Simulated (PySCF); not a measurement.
Field gradients from PBE0/pcSseg-1 densities (PySCF, non-relativistic) at GFN2-xTB geometries, isolated species, one conformer each; χzz is the principal value of largest magnitude, with Q(14N) = 0.02044 b, Q(17O) = −0.0256 b, Q(35Cl) = −0.0817 b. Where η is near 1, a small change in the tensor can flip the sign of χzz. GFN2-xTB bond lengths can be off by several hundredths of an ångström, more for odd bonds, and the gradients follow them. With a basis this small, the couplings can be 20 % off.

Question: Rank these 14N sites by the size of the quadrupole coupling, smallest first.
A. The nitrile nitrogen of `N#CC[SiH]1C[SiH2]C1`
B. N4 (pyridine-type nitrogen) in `[CH3:1][c:2]1[nH:3][n:4][cH:5][p:6]1`
C. N1 (imine nitrogen) in `[H]/[N:1]=[CH:2]\[CH:3]=[CH:4]/[N:5]([SiH3:6])[SiH2:7][F:8]`
D. The nitrogen bridging silicon atoms of `C=C[C@@H](C(C)=O)[Si@H](O)N[SiH3]`
E. N4 (silicon-bound nitrogen) in `[CH:1]#[C:2][CH2:3][NH:4][Si@H:5]([NH2:6])[C:7]([F:8])([F:9])[F:10]`
F. N6 (C=N nitrogen) in `[F:1][C:2]([F:3])([F:4])[C:5]1=[N:6][N:7]([SiH3:8])[CH2:9][CH2:10]1`

Answer: D (3.475 MHz), A (4.493 MHz), C (4.797 MHz), B (5.256 MHz), E (5.620 MHz), F (6.308 MHz).

Q: These 17O couplings (χzz in MHz, η) are listed in rising order: (-9.087, 0.17); (-7.966, 0.12); (9.720, 0.50); (10.39, 0.39); (11.29, 0.31); (12.28, 0.99). Assign them to: the carbonyl oxygen of `O=C(Cl)CCCC(=O)Cl`; O8 (anhydride carbonyl oxygen) in `[CH3:1][CH:2]([CH3:3])[C:4]1=[C:5]([Cl:6])[C:7](=[O:8])[O:9][C:10]1=[O:11]`; O6 (ketone oxygen) in `[CH2:1]=[CH:2][C@@H:3]([C:4]([CH3:5])=[O:6])[Si@H:7]([OH:8])[NH:9][SiH3:10]`; O4 (furan-type oxygen) in `[CH3:1][O:2][c:3]1[o:4][c:5]([C:6](=[O:7])[Cl:8])[cH:9][c:10]1[CH3:11]`; O9 (furan-type oxygen) in `[CH3:1][O:2][C:3](=[O:4])[c:5]1[n:6][n:7][cH:8][o:9]1`; O2 (ether oxygen) in `[CH3:1][O:2]/[C:3]([C:4](=[O:5])[Cl:6])=[C:7](\[CH3:8])[Cl:9]`.

A: -9.087 MHz, η 0.17: O4 (furan-type oxygen) in `[CH3:1][O:2][c:3]1[o:4][c:5]([C:6](=[O:7])[Cl:8])[cH:9][c:10]1[CH3:11]`; -7.966 MHz, η 0.12: O9 (furan-type oxygen) in `[CH3:1][O:2][C:3](=[O:4])[c:5]1[n:6][n:7][cH:8][o:9]1`; 9.720 MHz, η 0.50: the carbonyl oxygen of `O=C(Cl)CCCC(=O)Cl`; 10.39 MHz, η 0.39: O8 (anhydride carbonyl oxygen) in `[CH3:1][CH:2]([CH3:3])[C:4]1=[C:5]([Cl:6])[C:7](=[O:8])[O:9][C:10]1=[O:11]`; 11.29 MHz, η 0.31: O6 (ketone oxygen) in `[CH2:1]=[CH:2][C@@H:3]([C:4]([CH3:5])=[O:6])[Si@H:7]([OH:8])[NH:9][SiH3:10]`; 12.28 MHz, η 0.99: O2 (ether oxygen) in `[CH3:1][O:2]/[C:3]([C:4](=[O:5])[Cl:6])=[C:7](\[CH3:8])[Cl:9]`.

Q: These 35Cl couplings (χzz in MHz, η) are listed in rising order: (-77.27, 0.16); (-63.45, 0.33); (-42.19, 0.13). Assign them to: Cl6 (chlorine bonded to C) in `[CH3:1][O:2]/[C:3]([C:4](=[O:5])[Cl:6])=[C:7](\[CH3:8])[Cl:9]`; the vinyl chlorine of `CC(C)C1=C(Cl)C(=O)OC1=O`; the silicon-bound chlorine of `C=CC[Si@@H](Cl)SC(C)=S`.

A: -77.27 MHz, η 0.16: the vinyl chlorine of `CC(C)C1=C(Cl)C(=O)OC1=O`; -63.45 MHz, η 0.33: Cl6 (chlorine bonded to C) in `[CH3:1][O:2]/[C:3]([C:4](=[O:5])[Cl:6])=[C:7](\[CH3:8])[Cl:9]`; -42.19 MHz, η 0.13: the silicon-bound chlorine of `C=CC[Si@@H](Cl)SC(C)=S`.

All sites together:

```
nucleus                                                                                                          site  Vzz (au)     η  χzz (MHz)
    14N                            N1 (imine nitrogen) in [H]/[N:1]=[CH:2]\[CH:3]=[CH:4]/[N:5]([SiH3:6])[SiH2:7][F:8]    -0.999  0.28     -4.797
    14N                                           N4 (pyridine-type nitrogen) in [CH3:1][c:2]1[nH:3][n:4][cH:5][p:6]1    -1.094  0.45     -5.256
    14N            N4 (silicon-bound nitrogen) in [CH:1]#[C:2][CH2:3][NH:4][Si@H:5]([NH2:6])[C:7]([F:8])([F:9])[F:10]    -1.170  0.39     -5.620
    14N                                                                   the nitrile nitrogen of N#CC[SiH]1C[SiH2]C1    -0.935  0.11     -4.493
    14N                                      the nitrogen bridging silicon atoms of C=C[C@@H](C(C)=O)[Si@H](O)N[SiH3]    -0.723  0.47     -3.475
    14N                      N6 (C=N nitrogen) in [F:1][C:2]([F:3])([F:4])[C:5]1=[N:6][N:7]([SiH3:8])[CH2:9][CH2:10]1    -1.313  0.12     -6.308
    17O                                                                      the carbonyl oxygen of O=C(Cl)CCCC(=O)Cl    -1.616  0.50      9.720
    17O  O8 (anhydride carbonyl oxygen) in [CH3:1][CH:2]([CH3:3])[C:4]1=[C:5]([Cl:6])[C:7](=[O:8])[O:9][C:10]1=[O:11]    -1.727  0.39      10.39
    17O             O6 (ketone oxygen) in [CH2:1]=[CH:2][C@@H:3]([C:4]([CH3:5])=[O:6])[Si@H:7]([OH:8])[NH:9][SiH3:10]    -1.877  0.31      11.29
    17O              O4 (furan-type oxygen) in [CH3:1][O:2][c:3]1[o:4][c:5]([C:6](=[O:7])[Cl:8])[cH:9][c:10]1[CH3:11]     1.511  0.17     -9.087
    17O                               O9 (furan-type oxygen) in [CH3:1][O:2][C:3](=[O:4])[c:5]1[n:6][n:7][cH:8][o:9]1     1.324  0.12     -7.966
    17O                            O2 (ether oxygen) in [CH3:1][O:2]/[C:3]([C:4](=[O:5])[Cl:6])=[C:7](\[CH3:8])[Cl:9]    -2.041  0.99      12.28
   35Cl                   Cl6 (chlorine bonded to C) in [CH3:1][O:2]/[C:3]([C:4](=[O:5])[Cl:6])=[C:7](\[CH3:8])[Cl:9]     3.305  0.33     -63.45
   35Cl                                                                 the vinyl chlorine of CC(C)C1=C(Cl)C(=O)OC1=O     4.025  0.16     -77.27
   35Cl                                                          the silicon-bound chlorine of C=CC[Si@@H](Cl)SC(C)=S     2.198  0.13     -42.19
```

Timing: 12 timed runs behind this (PBE0/pcSseg-1 NMR shielding; inputs of 11 to 23 atoms) took 23 s to 2 min of wall time each (median 52 s), on one thread of various AMD EPYC, Arm Neoverse and Intel Xeon processors (where recorded). Some hosts were shared, so the times are rough.
